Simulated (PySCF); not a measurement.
Ga2(mu-Cl)2(H)4 (Cl2Ga2H4), SMILES [Cl][GaH2].[GaH2][Cl] (of the two monomers; the molecule is their bridged dimer), neutral, multiplicity 1.

Geometry optimised at B3LYP-D3(BJ)/def2-SVP. The isomer is the one that the SMILES or the coordinates give; other isomers of the formula were not compared.

These are r2SCAN/def2-TZVP run with PySCF values and carry that method's errors.

Gas-phase values at a fixed geometry.

Computed frontier levels, gap, dipole moment and polarisability:
```yaml
highest_occupied_level: -7.53 eV
lowest_empty_level: -1.47 eV
orbital_gap: 6.06 eV
dipole_moment: 0.01 D
quadrupole, principal values (traceless, Buckingham form, about the centre of nuclear charge): -4.71, -1.22, 5.93 D·Å
mean_static_polarisability: 82.8 bohr³ (12.27 Å³)
polarisability_principal_values: 73.4, 78.9, 96.1 bohr³
```
